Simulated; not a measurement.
Reactions of CH6OSSi, SMILES `[SiH3]OCS`.

Program: an electronic-structure code. Geometries: PBE0-D4/def2-TZVP. ΔE: electronic, gas phase. CCSD(T)/CBS is the MP2 limit (def2-TZVPP, def2-QZVPP) plus CCSD(T) − MP2 in def2-TZVPP, frozen cores. This one scheme is used for every species. def2 core potentials past Kr. For Ge, Te outer-core shells are correlated without core-valence functions, which leaves a few kJ/mol of doubt a bond. Scalar relativity is left out up to krypton. One conformer a species, not always the lowest.

Problem. Order these by ΔE at CCSD(T)/CBS, lowest first. (Best estimate.)
A. `[SiH3]OCS` + H₂Te → `[SiH3]OC[TeH]` + H₂S
B. `[SiH3]OCS` + `CCB(O)S` → `CCB(S)O[SiH3]` + `OCS`
C. `[SiH3]OCS` + `N[CH2][GeH3]` → `N[CH]([SiH3])[GeH3]` + `OCS`
D. `[SiH3]OCS` + `[SiH3]CS` → `[SiH3]CSCS` + `O[SiH3]`
E. `[SiH3]OCS` + `NC(=O)S` → `O=C(S)N[SiH3]` + `OCS`
F. `[SiH3]OCS` + `CCN` → `CCNCS` + `O[SiH3]`

Solution. D (-43.9 kJ/mol), F (-29.2 kJ/mol), A (-16.3 kJ/mol), B (+1.2 kJ/mol), E (+32.8 kJ/mol), C (+91.3 kJ/mol).

Largest T1 diagnostic: 0.015, for `NC(=O)S`.

Wall-clock times of runs on species here: PBE0-D4/def2-TZVP vibrational analysis (11 runs), 1.5 s to 3 min each. They ran on 2 to 4 threads of various Arm Neoverse and Intel Xeon processors (where recorded). Some shared hosts; development build.
